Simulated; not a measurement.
Species: In I. Configuration: [Kr] 4d10 5s1 5p1 6p1 (not the ground configuration).

Calculated with a radial shooting solver on a logarithmic mesh with Libxc functionals: scalar-relativistic Kohn-Sham, LDA (Slater exchange, Perdew-Wang correlation), spin-polarised, spherical densities, finite nucleus; open shells are filled with parallel spins first (spin-orbit coupling, left out, can overturn this in heavy ions); Fermi nuclear charge, rms radius 4.6156 fm.

Energy parts (Ry):
part                        energy
total                 -11751.91752
kinetic                12245.20376
electron-nucleus      -28405.34894
Hartree                 4716.42504
exchange-correlation    -308.19738

Orbitals (lengths in bohr, moments of r in powers of bohr; r(max) is where P^2 peaks):
| orbital | occ. | eigenvalue (Ry) | r(max) |
|---|---|---|---|
| 1s up | 1 | -2037.775 | 0.01924 |
| 1s down | 1 | -2037.771 | 0.01924 |
| 2s up | 1 | -305.5418 | 0.1087 |
| 2s down | 1 | -305.5403 | 0.1087 |
| 2p up | 3 | -274.4681 | 0.08693 |
| 2p down | 3 | -274.4659 | 0.08694 |
| 3s up | 1 | -58.28383 | 0.3159 |
| 3s down | 1 | -58.28048 | 0.3159 |
| 3p up | 3 | -48.10520 | 0.3091 |
| 3p down | 3 | -48.10172 | 0.3091 |
| 3d up | 5 | -32.24878 | 0.2579 |
| 3d down | 5 | -32.24576 | 0.2579 |
| 4s up | 1 | -9.20804 | 0.7690 |
| 4s down | 1 | -9.20137 | 0.7690 |
| 4p up | 3 | -6.16583 | 0.8151 |
| 4p down | 3 | -6.15688 | 0.8151 |
| 4d up | 5 | -1.80668 | 0.9316 |
| 4d down | 5 | -1.78102 | 0.9298 |
| 5s up | 1 | -1.00153 | 2.096 |
| 5s down | 0 | -0.89135 | 2.071 |
| 5p up | 1 | -0.50598 | 2.582 |
| 5p down | 0 | -0.39932 | 2.596 |
| 6p up | 1 | -0.08980 | 8.568 |
| 6p down | 0 | -0.06051 | 9.373 |

The highest occupied level is 6p up at -1.222 eV. The configuration is held as typed, so some empty levels lie below it. Summed over all electrons, <r^2> = 143.0 bohr^2, which gives a Langevin (diamagnetic) susceptibility term of -113 x 10^-6 cm^3/mol.

Run time: the run behind this took 0.29 s (wall time) on one thread (processor not recorded).
